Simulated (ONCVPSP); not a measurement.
**Building the ONCV potential for P (PW91, scalar-relativistic).**

P (Z = 15), optimised norm-conserving Vanderbilt (ONCV), made with ONCVPSP 4.0.1 (PW91, scalar-relativistic). Core [Ne], reference 3s2 3p3. Waves: 3s: rc 1.15 bohr, ncon 4, nbas 8, qcut 4.8 1/bohr, 2 projectors, debl 1.9 Ha; 3p: rc 2.05 bohr, ncon 4, nbas 8, qcut 4.1 1/bohr, 2 projectors, debl 0.8 Ha. Local part: polynomial inside 1.05 bohr (lpopt 5, dvloc0 6 Ha). Core correction: Teter function, fcfact 2.5, rcfact 1.4.

All-electron outer shells of the reference configuration (PW91, scalar-relativistic, ld1.x):

```json
{"shell": "2s", "level (eV)": "-174.06", "outermost node (bohr)": "0.14", "outermost maximum (bohr)": "0.42"}
{"shell": "2p", "level (eV)": "-124.67", "outermost node (bohr)": "–", "outermost maximum (bohr)": "0.36"}
{"shell": "3s", "level (eV)": "-14.02", "outermost node (bohr)": "0.65", "outermost maximum (bohr)": "1.58"}
{"shell": "3p", "level (eV)": "-5.55", "outermost node (bohr)": "0.64", "outermost maximum (bohr)": "1.83"}
```

(1) Is a potential produced?

Results:

(1) No. ONCVPSP 4.0.1 stopped with "optimize: ERROR ps0norm > uunorm, code will stop": the continuity conditions at rc already need more norm inside rc than the all-electron wave has, so norm conservation cannot be met. It happened in the s channel.

The ONCVPSP run behind this lasted 0.41 s of wall time on one thread (processor not recorded).
